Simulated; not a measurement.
All-electron atom: Bk86+ in [Ne] 3s1. Calculated with a radial shooting solver on a logarithmic mesh with Libxc functionals: scalar-relativistic Kohn-Sham, PBEsol, spin-unpolarised, spherical densities, point nucleus.

Radial electron density D(r) = 4 pi r^2 rho(r):

| r (bohr) | D(r) (e/bohr) |
|---|---|
| 0.0006522 | 17.12 |
| 0.0008225 | 22.96 |
| 0.001029 | 30.22 |
| 0.001298 | 39.74 |
| 0.001637 | 51.52 |
| 0.002064 | 65.62 |
| 0.002603 | 81.75 |
| 0.003283 | 99.02 |
| 0.004107 | 115.3 |
| 0.005179 | 129.4 |
| 0.006531 | 137.9 |
| 0.008237 | 138.6 |
| 0.01039 | 131.1 |
| 0.0131 | 119.1 |
| 0.01639 | 110.7 |
| 0.02067 | 113.7 |
| 0.02607 | 131.1 |
| 0.03287 | 152.9 |
| 0.04146 | 158.4 |
| 0.05228 | 133.1 |
| 0.06541 | 87.61 |
| 0.08249 | 44.52 |
| 0.104 | 21.53 |
| 0.1312 | 12.12 |
| 0.1654 | 5.801 |
| 0.207 | 1.703 |
| 0.261 | 0.2272 |
| 0.3292 | 0.01181 |
| 0.4151 | 0.0001914 |

D(r) has 2 maxima, at r = 0.00748, 0.0389 bohr, and minima at 0.0176 bohr, inside which lie 1.94 electrons.

The run behind this took 0.09 s of wall time on one thread (processor not recorded).
